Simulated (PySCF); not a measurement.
Input for PySCF:
```python
from pyscf import gto, scf, mp

mol = gto.Mole()
mol.atom = '''
    C    -0.011048    1.152992    0.292681
    C     0.006069   -1.071617    0.362843
    C     0.777923    0.051757   -0.247030
    C    -0.775309    0.039481   -0.257303
    H    -0.016569    2.162854   -0.079261
    H    -0.000459   -1.149501    1.442906
    H     0.016990   -2.032726   -0.139902
    H     1.484404    0.003521   -1.055676
    H    -1.470182   -0.019829   -1.075216
'''
mol.basis = '6-311++g**'
mol.charge = 0
mol.spin = 1
mol.verbose = 4
mol.build()

mf = scf.UHF(mol)
mf.kernel()

pt = mp.MP2(mf, frozen=4)
pt.kernel()
print('E(MP2) = %.10f' % pt.e_tot)
mf.analyze()
```

Q: What does this run give for the SCF-reference HOMO energy, total energy, number of basis functions, nuclear repulsion energy, SCF-reference dipole moment?

A: 
```json
{
  "SCF-reference HOMO energy": "-7.82 eV",
  "total_energy": "-154.8265 Eh",
  "number_of_basis_functions": "123",
  "nuclear_repulsion_energy": "108.8980 Eh",
  "SCF-reference dipole moment": "1.51 D"
}
```

These values belong to the state on which the SCF converged, which isn't shown to be the lowest.
